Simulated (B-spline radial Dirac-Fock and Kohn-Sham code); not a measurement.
**Pa⁴⁴⁺: M5-N45N45 lines in intermediate coupling**

System: the Pa⁴⁴⁺ ion, configuration [Kr] 4d10 4f1.

Model: Dirac-Fock (average of configuration) total-energy differences with a finite nucleus, the Breit interaction including its frequency dependence, and self-energy and vacuum-polarisation corrections. Program: a radial B-spline solver. The two-hole levels come from diagonalising the Coulomb interaction among the jj configurations; intensities are independent-particle Coulomb rates. Kinetic energies are from the vacuum level. Correlation and solid-state effects are left out. Open outer shells are spectators and are not coupled to the holes.

```
kinetic energy (eV)  J  leading jj holes (weight)  leading LS term (weight)
              386.2  0                N4N4 (0.99)                ³P0 (0.51)
              399.2  2                N4N4 (1.00)                ³F2 (0.62)
              444.9  4                N4N5 (1.00)                ¹G4 (0.85)
              445.8  1                N4N5 (1.00)                ³P1 (1.00)
              448.0  2                N4N5 (1.00)                ³P2 (0.51)
              453.1  3                N4N5 (1.00)                ³F3 (1.00)
              487.4  0                N5N5 (0.99)                ¹S0 (0.51)
              498.2  2                N5N5 (1.00)                ¹D2 (0.49)
              502.9  4                N5N5 (1.00)                ³F4 (0.85)
```

The intensity is shared as follows: 502.9 eV 26.9 %, 444.9 eV 21.3 %, 498.2 eV 19.1 %, 453.1 eV 10.2 %, 448.0 eV 9.8 %, 445.8 eV 6.3 %, 487.4 eV 5.7 %, 399.2 eV 0.5 %, 386.2 eV 0.2 %.

The strongest line, by its leading LS label ³F4, lies at 502.9 eV. The mean weight of the leading component is 1.00 in jj and 0.70 in LS coupling, so jj labels describe these levels better.

Values without a named source are computed, but for edge energies of neutral atoms, which are taken from tables.
